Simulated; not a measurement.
Values are calculated unless marked as measured or tabulated.
Cn, 112 electrons, occupied as [Rn] 5f14 6d10 7s2 (a chosen configuration; the ground configuration is not known). Level of theory: scalar-relativistic Kohn-Sham, BP86, spin-unpolarised, spherical densities, point nucleus (a radial shooting solver on a logarithmic mesh with Libxc functionals).

Radial electron density D(r) = 4 pi r^2 rho(r):

r (bohr),D(r) (e/bohr)
0.0009719,69.80
0.001328,91.77
0.001814,117.0
0.002478,142.9
0.003359,164.6
0.004588,177.1
0.006268,174.8
0.008564,159.8
0.0117,147.2
0.01586,159.3
0.02166,201.6
0.02959,234.6
0.04043,214.3
0.05523,185.3
0.07546,218.4
0.1023,225.3
0.1397,165.0
0.1909,176.2
0.2607,154.3
0.3562,79.90
0.4866,76.28
0.6595,57.41
0.901,31.03
1.231,18.30
1.682,9.694
2.297,4.215
3.139,1.301
4.254,0.2414
5.811,0.01991
7.939,0.0006471

D(r) has 5 maxima, at r = 0.00513, 0.0308, 0.0907, 0.213, 0.491 bohr, and minima at 0.0122, 0.0552, 0.154, 0.405 bohr, inside which lie 1.78, 10.51, 30.17, 62.80 electrons.

Cost: the run behind this took 0.18 s (wall time) on one thread (processor not recorded).
